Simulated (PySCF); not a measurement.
C6H2N2O (charge -1 and doublet state).
Structure used (GFN2-xTB), in Å, numbered top down from 1:
```xyz
11
C6H2N2O angstrom
C      3.9050    0.6782    1.2790
C      2.7726    0.3330    0.9580
C      1.5461    0.2037    0.4542
C      0.3937   -0.0622    0.0840
C     -0.8658   -0.2663   -0.3721
N     -2.0325    0.1096    0.1997
C     -2.9429   -0.3628   -0.6457
N     -2.5017   -1.0054   -1.7013
O     -1.1064   -0.9678   -1.5603
H      4.8376    0.6140    1.7639
H     -4.0003   -0.2316   -0.4855
```

Identity: `[H]/[C-]=[C]/C#Cc1ncno1` [radical] (charge -1).

Level of theory: UKS B3LYP, pcH-1 on C H N O, non-relativistic, mean-field spin-orbit, GIAO in PySCF. Whether the extra electron is bound in the gas phase wasn't checked; a finite basis holds it in any case. A GFN2-xTB geometry isn't a minimum of the functional, and hyperfine couplings can be far from their values at a DFT geometry, by a factor of two or more for some ions and for spin on atoms past the first row. No stability test was run, so a lower SCF solution isn't excluded.

(1) Give the principal g shifts and their parts.

(2) What are the electron Larmor frequencies g μB B/h along the three axes at 350 mT?

(3) How much does each term add to the isotropic shift?

(4) In a frozen sample, at which fields do the three g values resonate at 9.5, 34, 94 and 263 GHz (hyperfine left aside), and which band first spreads them over more than twice a line width of 0.5 mT?

## Answers

(1) 
| Δg (ppm) | 1 | 2 | 3 |
| --- | --- | --- | --- |
| relativistic mass correction | -202 | -202 | -202 |
| gauge correction | 37 | -15 | 21 |
| orbital Zeeman/spin–orbit | -324 | 54 | 1975 |
| total | -490 | -163 | 1795 |

So g = 2.00183, 2.00216, 2.00411 and g_iso = 2.00270; the tensor is close to axial: the two nearest values differ by 14 % of g3 − g1. 

(2) 9.8063, 9.8079, 9.8175 GHz for g1, g2 and g3, a range of 11.2 MHz.

(3) The orbital-Zeeman/spin–orbit term 569, the mass correction -202 and the gauge correction 14 ppm, for a total of 381 ppm. The orbital-Zeeman/spin–orbit term is the largest in size. The mass correction is the same along every axis, so the anisotropy comes from the other two: their spans along these axes are 52 (gauge) and 2299 ppm (orbital Zeeman/spin–orbit).

(4) 
```csv
band,GHz,B(g3) mT,B(g2) mT,B(g1) mT,spread mT
X,9.5,338.68,339.01,339.07,0.39
Q,34.0,1212.12,1213.30,1213.50,1.38
W,94.0,3351.15,3354.43,3354.97,3.82
J,263.0,9376.09,9385.26,9386.79,10.70
```

The spread grows in proportion to the frequency. Q band is the first where it exceeds 1.0 mT.

The largest Mulliken spin populations are on C1 (+0.34), C3 (+0.23), N8 (+0.16) and C5 (+0.14).

The HOMO–LUMO gaps are 2.47 eV among the α and 4.33 eV among the β orbitals.

The SMILES draws the unpaired electron on C2; the largest computed Mulliken spin population is on C1 (0.34 against -0.06).

Cost: the PySCF run behind this (11 atoms in its input) took 56 s (wall time) on one thread of Arm Neoverse V1, with a peak memory of 0.91 GiB. The host was shared, so the time is rough.
